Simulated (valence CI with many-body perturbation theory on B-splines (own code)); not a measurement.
# E1 transitions of Db CI

Computed by relativistic CI+MBPT: three valence electrons over a frozen Dirac-Fock core [He], a basis of 11 s, 11 p, 10 d, 8 f, 5 g, 2 h functions for each j, with the one-electron correlation potential Σ1 (screened to all orders), the two-electron term Σ2, the three-electron term Σ3, Breit, model QED; selected single and double excitations, second order for the rest, scaled by the run's own slope (own B-spline code, finite nucleus).

No measured spectrum was set against this ion. As an estimate, large intervals hold to a few tenths of a per cent, small ones and those within an open d or f shell to about a per cent.

Lines 51 to 100 of 586 in falling wavelength, among levels below 2948.5 Ry, chosen from the strongest by gf and those to the six lowest levels. Wavelengths and rates use the calculated energies. Electric multipoles are in the length gauge with retardation, E1 and E2 with the static RPA response of the core. Weak lines are less certain than strong ones. Lines between different terms over intervals too small for the method are left out, as are lines whose strength nearly cancels. The highest levels of a list are the least certain.

Levels are named by their leading jj configuration (3d3/2^4 stands for four electrons in 3d with j = 3/2), which in mixed levels can hold well under half, so a name can repeat and another be missing. Letters in brackets count levels of one name in rising energy.

| λ vac (nm) | Upper | Lower | A (s⁻¹) | S (a.u.) with core polarisation | S without |
| --- | --- | --- | --- | --- | --- |
| 2.469 | (2s 2p1/2 5d3/2) J=3/2 [b] | (2s 2p1/2 5p1/2) J=1/2 [b] | 2.53e+12 | 7.51e-02 | 7.51e-02 |
| 2.465 | (2p1/2^2 5p3/2) J=3/2 | (2s 2p1/2 5p3/2) J=1/2 | 1.75e+12 | 5.16e-02 | 5.16e-02 |
| 2.440 | (2p1/2^2 2p3/2) J=3/2 | (2s 2p1/2 2p3/2) J=3/2 [b] | 3.57e+10 | 1.02e-03 | 1.02e-03 |
| 2.438 | (2s^2 5d3/2) J=3/2 | (2s^2 5p1/2) J=1/2 | 4.71e+12 | 1.35e-01 | 1.35e-01 |
| 2.438 | (2s 2p1/2 5d3/2) J=3/2 [a] | (2s 2p1/2 5p1/2) J=1/2 [a] | 4.67e+12 | 1.34e-01 | 1.34e-01 |
| 2.435 | (2s 2p1/2 5d3/2) J=1/2 | (2s 2p1/2 5p1/2) J=1/2 [b] | 2.93e+12 | 4.18e-02 | 4.18e-02 |
| 2.432 | (2s 2p1/2 5d3/2) J=5/2 | (2s 2p1/2 5p1/2) J=3/2 | 4.70e+12 | 2.00e-01 | 2.00e-01 |
| 2.418 | (2s 2p1/2 5d3/2) J=3/2 [b] | (2s 2p1/2 5p1/2) J=3/2 | 2.15e+12 | 6.00e-02 | 6.00e-02 |
| 2.414 | (2p1/2^2 5d3/2) J=3/2 | (2p1/2^2 5p1/2) J=1/2 | 2.55e+12 | 7.07e-02 | 7.07e-02 |
| 2.404 | (2s 2p1/2 5p3/2) J=3/2 [b] | (2s 2p1/2 5s) J=1/2 [b] | 2.88e+12 | 7.91e-02 | 7.91e-02 |
| 2.382 | (2s 2p1/2 5p3/2) J=3/2 [a] | (2s 2p1/2 5s) J=1/2 [a] | 5.29e+12 | 1.41e-01 | 1.41e-01 |
| 2.378 | (2s^2 5p3/2) J=3/2 | (2s^2 5s) J=1/2 | 5.36e+12 | 1.42e-01 | 1.42e-01 |
| 2.374 | (2s 2p1/2 5p3/2) J=5/2 | (2s 2p1/2 5s) J=3/2 | 5.33e+12 | 2.11e-01 | 2.11e-01 |
| 2.374 | (2s 2p1/2 5p3/2) J=1/2 | (2s 2p1/2 5s) J=1/2 [b] | 3.84e+12 | 5.07e-02 | 5.07e-02 |
| 2.372 | (2s 2p1/2 5p3/2) J=3/2 [b] | (2s 2p1/2 5s) J=3/2 | 2.40e+12 | 6.33e-02 | 6.33e-02 |
| 2.359 | (2p1/2^2 5p3/2) J=3/2 | (2p1/2^2 5s) J=1/2 | 3.55e+12 | 9.19e-02 | 9.19e-02 |
| 2.089 | (2p1/2 2p3/2 3d5/2) J=5/2 [b] | (2p1/2 2p3/2 3p3/2) J=3/2 [b] | 5.61e+11 | 1.51e-02 | 1.51e-02 |
| 2.084 | (2p1/2 2p3/2 3d5/2) J=7/2 [b] | (2p1/2 2p3/2 3p3/2) J=5/2 [b] | 6.26e+11 | 2.24e-02 | 2.24e-02 |
| 2.068 | (2s 2p3/2 3d5/2) J=7/2 [a] | (2s 2p3/2 3p3/2) J=5/2 [a] | 6.71e+11 | 2.34e-02 | 2.34e-02 |
| 2.065 | (2s 2p1/2 3d5/2) J=7/2 | (2s 2p1/2 3p3/2) J=5/2 | 8.23e+11 | 2.86e-02 | 2.86e-02 |
| 2.064 | (2s 2p1/2 3d5/2) J=5/2 [a] | (2s 2p1/2 3p3/2) J=3/2 [a] | 8.35e+11 | 2.17e-02 | 2.17e-02 |
| 2.064 | (2p1/2^2 3d5/2) J=5/2 | (2p1/2^2 3p3/2) J=3/2 | 7.50e+11 | 1.95e-02 | 1.95e-02 |
| 2.060 | (2s 2p3/2 3d5/2) J=3/2 [b] | (2s 2p3/2 3p3/2) J=1/2 [b] | 5.98e+11 | 1.03e-02 | 1.03e-02 |
| 2.058 | (2p1/2 2p3/2 3d5/2) J=7/2 [a] | (2p1/2 2p3/2 3p3/2) J=5/2 [a] | 8.48e+11 | 2.92e-02 | 2.92e-02 |
| 2.055 | (2s 2p3/2 3d5/2) J=5/2 [b] | (2s 2p3/2 3p3/2) J=3/2 [b] | 7.38e+11 | 1.90e-02 | 1.90e-02 |
| 2.048 | (2s 2p3/2 3d5/2) J=9/2 | (2s 2p3/2 3p3/2) J=7/2 | 8.65e+11 | 3.67e-02 | 3.67e-02 |
| 2.048 | (2s 2p1/2 3d5/2) J=5/2 [b] | (2s 2p1/2 3p3/2) J=3/2 [b] | 7.31e+11 | 1.86e-02 | 1.86e-02 |
| 2.046 | (2p1/2 2p3/2 3d5/2) J=9/2 | (2p1/2 2p3/2 3p3/2) J=7/2 | 8.44e+11 | 3.57e-02 | 3.57e-02 |
| 2.033 | (2s^2 3d5/2) J=5/2 | (2s^2 3p3/2) J=3/2 | 9.07e+11 | 2.26e-02 | 2.26e-02 |
| 2.031 | (2s 2p1/2 3d5/2) J=3/2 | (2s 2p1/2 3p3/2) J=1/2 | 7.34e+11 | 1.21e-02 | 1.21e-02 |
| 2.026 | (2s 2p3/2 3d5/2) J=7/2 [b] | (2s 2p3/2 3p3/2) J=5/2 [b] | 9.14e+11 | 3.00e-02 | 3.00e-02 |
| 1.998 | (2p1/2 2p3/2 3d5/2) J=5/2 [a] | (2p1/2 2p3/2 3p3/2) J=3/2 [a] | 5.85e+11 | 1.38e-02 | 1.38e-02 |
| 1.982 | (2s 2p3/2 3d5/2) J=5/2 [a] | (2s 2p3/2 3p3/2) J=3/2 [a] | 5.55e+11 | 1.28e-02 | 1.28e-02 |
| 1.930 | (2p1/2^2 2p3/2) J=3/2 | (2s 2p1/2 2p3/2) J=5/2 | 1.53e+11 | 2.17e-03 | 2.17e-03 |
| 1.240 | (2s 2p1/2 4d3/2) J=3/2 [b] | (2s 2p1/2 4p1/2) J=1/2 [b] | 7.28e+12 | 2.74e-02 | 2.74e-02 |
| 1.236 | (2s 2p1/2 4d3/2) J=1/2 | (2s 2p1/2 4p1/2) J=1/2 [b] | 1.12e+13 | 2.08e-02 | 2.08e-02 |
| 1.234 | (2s^2 4p3/2) J=3/2 | (2s 2p3/2 3p1/2) J=1/2 | 1.82e+12 | 6.74e-03 | 6.74e-03 |
| 1.223 | (2s^2 4d3/2) J=3/2 | (2s^2 4p1/2) J=1/2 | 1.35e+13 | 4.87e-02 | 4.87e-02 |
| 1.221 | (2p1/2^2 4d3/2) J=3/2 | (2p1/2^2 4p1/2) J=1/2 | 1.36e+13 | 4.87e-02 | 4.87e-02 |
| 1.219 | (2s 2p1/2 4d3/2) J=3/2 [a] | (2s 2p1/2 4p1/2) J=1/2 [a] | 1.33e+13 | 4.75e-02 | 4.75e-02 |
| 1.219 | (2s 2p1/2 4d3/2) J=5/2 | (2s 2p1/2 4p1/2) J=3/2 | 1.35e+13 | 7.26e-02 | 7.26e-02 |
| 1.210 | (2s 2p1/2 4d3/2) J=3/2 [b] | (2s 2p1/2 4p1/2) J=3/2 | 6.17e+12 | 2.16e-02 | 2.16e-02 |
| 1.209 | (2s 2p1/2 4p3/2) J=3/2 [a] | (2p1/2 2p3/2 3p1/2) J=1/2 | 6.08e+12 | 2.12e-02 | 2.12e-02 |
| 1.207 | (2s 2p1/2 4p3/2) J=3/2 [b] | (2s 2p1/2 4s) J=1/2 [b] | 8.82e+12 | 3.07e-02 | 3.07e-02 |
| 1.206 | (2s 2p1/2 4p3/2) J=1/2 | (2s 2p1/2 4s) J=1/2 [b] | 1.39e+13 | 2.41e-02 | 2.41e-02 |
| 1.197 | (2p1/2^2 4p3/2) J=3/2 | (2p1/2^2 4s) J=1/2 | 1.62e+13 | 5.50e-02 | 5.50e-02 |
| 1.192 | (2s 2p1/2 4p3/2) J=5/2 | (2s 2p1/2 4s) J=3/2 | 1.52e+13 | 7.64e-02 | 7.64e-02 |
| 1.191 | (2s 2p1/2 4p3/2) J=3/2 [b] | (2s 2p1/2 4s) J=3/2 | 6.86e+12 | 2.29e-02 | 2.29e-02 |
| 1.186 | (2s^2 4p3/2) J=3/2 | (2s^2 4s) J=1/2 | 1.48e+13 | 4.87e-02 | 4.87e-02 |
| 1.185 | (2s 2p1/2 4p3/2) J=3/2 [a] | (2s 2p1/2 4s) J=1/2 [a] | 1.01e+13 | 3.32e-02 | 3.32e-02 |

The calculation behind this took 70 s of wall time on one thread of AMD EPYC 7R43 (Zen 3). The host was shared, so the time is rough.
